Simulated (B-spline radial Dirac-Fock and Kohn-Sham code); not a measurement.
# Diagram lines of No⁴⁶⁺

System: No⁴⁶⁺, [Kr] 4d10 4f10.

The run's input, task.json:

```json
{"items": [{
  "Z": 102,
  "q": 46,
  "cfg": [[1, 0, 2], [2, 0, 2], [2, 1, 6], [3, 0, 2], [3, 1, 6], [3, 2, 10], [4, 0, 2], [4, 1, 6], [4, 2, 10], [4, 3, 10]],
  "A": 259,
  "rrms": 5.8989,
  "do": ["binding"]
}]}
```

Command: `python xray_run.py task.json out`

Method: Dirac-Fock (average of configuration) total-energy differences with a finite nucleus, the Breit interaction including its frequency dependence, and self-energy and vacuum-polarisation corrections. Computed with a radial B-spline solver. A line energy is the difference of two single-hole energies; the list is a selection of electric-dipole transitions between resolved j subshells. Correlation energy is missing from these numbers.

| line | energy (keV) | wavelength (Å) |
| --- | --- | --- |
| Kβ2' (K-N3) | 147.955 | 0.083799 |
| Kβ2'' (K-N2) | 147.501 | 0.084057 |
| Kβ1 (K-M3) | 143.569 | 0.086359 |
| Kβ3 (K-M2) | 142.028 | 0.087296 |
| Kα1 (K-L3) | 127.376 | 0.097337 |
| Kα2 (K-L2) | 120.964 | 0.10250 |
| Lγ3 (L1-N3) | 27.961 | 0.44342 |
| Lγ2 (L1-N2) | 27.506 | 0.45075 |
| Lγ1 (L2-N4) | 27.310 | 0.45399 |
| Lγ5 (L2-N1) | 26.331 | 0.47087 |
| Lβ3 (L1-M3) | 23.575 | 0.52591 |
| Lβ1 (L2-M4) | 23.274 | 0.53272 |
| Lβ4 (L1-M2) | 22.034 | 0.56270 |
| Lβ2 (L3-N5) | 20.981 | 0.59094 |
| Lβ15 (L3-N4) | 20.898 | 0.59327 |
| Lη (L2-M1) | 20.623 | 0.60118 |
| Lβ6 (L3-N1) | 19.919 | 0.62243 |
| Lα1 (L3-M5) | 17.151 | 0.72289 |
| Lα2 (L3-M4) | 16.862 | 0.73528 |
| Lℓ (L3-M1) | 14.212 | 0.87240 |
| Mγ (M3-N5) | 4.7875 | 2.5898 |
| Mζ1 (M5-N3) | 3.4280 | 3.6168 |
| Mζ2 (M4-N2) | 3.2629 | 3.7999 |
